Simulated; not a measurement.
One change: `CC(=N)[SeH]` becomes `CC(=N)O`.

PBE0-D4/def2-TZVP geometries, multiplicity 1. Each molecule was computed in one conformer, which needn't be the lowest.

Scalar relativity is left out up to krypton.

| property | `CC(=N)[SeH]` |
| --- | --- |
| HOMO–LUMO gap (ωB97M-V/def2-TZVPP) / eV | 10.70 |
| HOMO energy (PBE/def2-TZVPP) / eV | -5.90 |
| size of the dipole moment (PBE/def2-TZVPP) / D | 1.58 |
| HOMO energy (PBE0/def2-TZVPP) / eV | -7.04 |
| ideal-gas entropy at 298 K and 1 bar (rigid rotor, harmonic PBE0-D4/def2-TZVP) / J/(mol·K) | 317 |
| HOMO–LUMO gap (B3LYP/def2-TZVPP) / eV | 6.19 |

**Question.** What does the change do to each property? (Best estimate.)

**Answer.** The calculation gave: 
| property | `CC(=N)O` | shift |
| --- | --- | --- |
| HOMO–LUMO gap (ωB97M-V/def2-TZVPP) / eV | 12.68 | 1.98 |
| HOMO energy (PBE/def2-TZVPP) / eV | -6.38 | -0.48 |
| size of the dipole moment (PBE/def2-TZVPP) / D | 1.48 | -0.10 |
| HOMO energy (PBE0/def2-TZVPP) / eV | -7.91 | -0.87 |
| ideal-gas entropy at 298 K and 1 bar (rigid rotor, harmonic PBE0-D4/def2-TZVP) / J/(mol·K) | 285 | -32 |
| HOMO–LUMO gap (B3LYP/def2-TZVPP) / eV | 8.11 | 1.92 |

With PBE0 the HOMO falls by 0.87 eV and the LUMO rises by 1.07 eV, so the gap widens by about 1.94 eV. PBE moves the HOMO by -0.48 eV and ωB97M-V by -1.05 eV. Dipoles are sizes alone; their direction can turn.

B3LYP here is the variant with VWN-RPA as its local correlation; programs differ in this.

Spin–orbit coupling is left out; it splits and shifts lone-pair levels of the heavy atoms by tenths of an eV.

Positive LUMOs are unbound, so they and the gaps depend on the basis.

Wall times of runs on species here (9 atoms): PBE0-D4/def2-TZVPP single point (2 runs), 2.2 to 2.6 s each; B97M-V/def2-TZVPP single point (2 runs), 7 to 9 s each; wB97M-V/def2-TZVPP single point (2 runs), 8 to 9.5 s each; PBE0-D4/def2-TZVP relaxation (2 runs), 16 to 25 s each; PBE0-D4/def2-TZVP vibrational analysis (2 runs), 84 to 94 s each. They ran on 2 to 4 threads of Arm Neoverse V1 or Arm Neoverse V2. The hosts were shared, and the program was a development build.
